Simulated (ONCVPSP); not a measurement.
Configuration tests for Hf (ONCV)

```
Element                 : hafnium (Hf)
Generator               : ONCVPSP 4.0.1
Type                    : optimised norm-conserving Vanderbilt (ONCV)
Functional              : LDA (Perdew-Wang 92)
Relativity              : scalar-relativistic
Frozen core             : [Kr] 4d10 4f14 5s2
Valence charge          : 10
Reference configuration : 5p6 5d2 6s2
Partial waves           : 6s: rc 3.10 bohr, ncon 5, nbas 9, qcut 1.8 1/bohr, 2 projectors, debl 3.2 Ha; 5p: rc 1.75 bohr, ncon 4, nbas 8, qcut 7 1/bohr, 2 projectors, debl 3.1 Ha; 5d: rc 3.15 bohr, ncon 3, nbas 8, qcut 4.1 1/bohr, 2 projectors, debl 0.8 Ha; f scattering state at 0.34 Ha: rc 2.60 bohr, ncon 3, nbas 7, qcut 4 1/bohr, 2 projectors, debl 3.1 Ha
Local potential         : polynomial inside 1.40 bohr (lpopt 5, dvloc0 1 Ha)
Core correction         : none
```

Energies are relative to the spin-unpolarised reference configuration 5p6 5d2 6s2; without spin polarisation the order of configurations can differ from experiment. Not all tests gave a result: 1 of 4 tests not solved or not reliable.

```json
{"valence configuration": "5p6 5d2 6s1", "charge": "+1", "ΔE all-electron (eV)": "8.191", "error AE − PS (meV)": "-2.9"}
{"valence configuration": "5p6 5d2 6s0", "charge": "+2", "ΔE all-electron (eV)": "22.686", "error AE − PS (meV)": "-12"}
{"valence configuration": "5p6 5d2 6s0 6p1", "charge": "+1", "ΔE all-electron (eV)": "12.983", "error AE − PS (meV)": "-14"}
```

Levels in the configuration 5p6 5d2 6s0 6p1:

```csv
level,all-electron (eV),pseudo (eV)
5p,-44.169,-44.146
5d,-10.640,-10.644
6p,-7.245,-7.242
```

Note: ghosts flagged at negative energy: s at -32.2 eV; GHOST(+) flagged for d at 279.2 eV, f at 442.8 eV. A true bound ghost makes a file unfit for plane-wave use.

The ONCVPSP run behind this took 4.1 s of wall time on one thread (processor not recorded).
